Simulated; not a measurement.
The numbers below are computed, except where a source is named.
Pr III, configuration [Xe] 4f3 (the NIST ground configuration). Code: a radial shooting solver on a logarithmic mesh with Libxc functionals. Model: Dirac Kohn-Sham, PBEsol, spin-unpolarised, spherical densities, finite nucleus; open shells fill j = l - 1/2 first; Fermi nuclear charge, rms radius 4.8919 fm.

Unscreened Slater integrals over Kohn-Sham orbitals (hartree). Large and small components are both included. Empty in this configuration: 4f7/2.

integral,value
"F0(4f5/2,4f5/2)",0.83227
"F2(4f5/2,4f5/2)",0.37664
"F4(4f5/2,4f5/2)",0.23274
"F0(4f5/2,5p3/2)",0.58675
"F2(4f5/2,5p3/2)",0.22018
"G2(4f5/2,5p3/2)",0.13522
"G4(4f5/2,5p3/2)",0.10020
"F0(4f5/2,5p1/2)",0.60884
"G2(4f5/2,5p1/2)",0.14934
"F0(4f5/2,5s1/2)",0.66169
"G3(4f5/2,5s1/2)",0.15052
"F0(4f5/2,4f7/2)",0.82673
"F2(4f5/2,4f7/2)",0.37377
"F4(4f5/2,4f7/2)",0.23089
"G2(4f5/2,4f7/2)",0.37324
"G4(4f5/2,4f7/2)",0.23058
"G6(4f5/2,4f7/2)",0.16489
"F0(5p3/2,5p3/2)",0.50653
"F2(5p3/2,5p3/2)",0.27321
"F0(5p3/2,5p1/2)",0.51848
"G2(5p3/2,5p1/2)",0.27764
"F0(5p3/2,5s1/2)",0.54510
"G1(5p3/2,5s1/2)",0.35990
"F0(5p3/2,4f7/2)",0.58474
"F2(5p3/2,4f7/2)",0.22098
"G2(5p3/2,4f7/2)",0.13714
"G4(5p3/2,4f7/2)",0.10137
"F0(5p1/2,5p1/2)",0.53162
"F0(5p1/2,5s1/2)",0.56103
"G1(5p1/2,5s1/2)",0.38304
"F0(5p1/2,4f7/2)",0.60663
"G4(5p1/2,4f7/2)",0.11100
"F0(5s1/2,5s1/2)",0.59713
"F0(5s1/2,4f7/2)",0.65894
"G3(5s1/2,4f7/2)",0.15170
"F0(4f7/2,4f7/2)",0.82128
"F2(4f7/2,4f7/2)",0.37097
"F4(4f7/2,4f7/2)",0.22910
"F6(4f7/2,4f7/2)",0.16381

Time and hardware: the calculation behind this took 0.16 s of wall time on one thread (processor not recorded).
